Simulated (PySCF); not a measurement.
**At: ionisation energy**

At [Xe] 4f14 5d10 6s2 6p5 (2P) → At+ [Xe] 4f14 5d10 6s2 6p4 (3P), as a difference of total energies. Calculation: PySCF 2.14, in ANO-RCC-VTZP (8s7p5d3f2g, 93 functions); the spin-free X2C one-electron Hamiltonian (Gaussian nucleus). Correlated levels: valence: [Xe] 4f14 5d10 frozen. The calculations carry no spin-orbit coupling.

```json
{"method": "UHF", "ionisation energy (eV)": "9.001"}
{"method": "MP2 (valence)", "ionisation energy (eV)": "9.752"}
{"method": "SCS-MP2 (valence)", "ionisation energy (eV)": "9.764"}
{"method": "CCSD (valence)", "ionisation energy (eV)": "9.802"}
{"method": "CCSD(T) (valence)", "ionisation energy (eV)": "9.836"}
```

**Question.** How much does correlation contribute at CCSD(T) (valence)?

**Answer.** 9.836 − (9.001) = 0.835 eV, measured against UHF.

Spin-orbit coupling is strong in these open shells (close to jj coupling). The scalar numbers leave it out and a first-order estimate fails, so it can dominate the gap to the real levels.

Errors of the correlated levels include the incompleteness of this basis and the frozen core.

For comparison: 9.318 eV (measured; NIST Atomic Spectra Database, ionization energies).
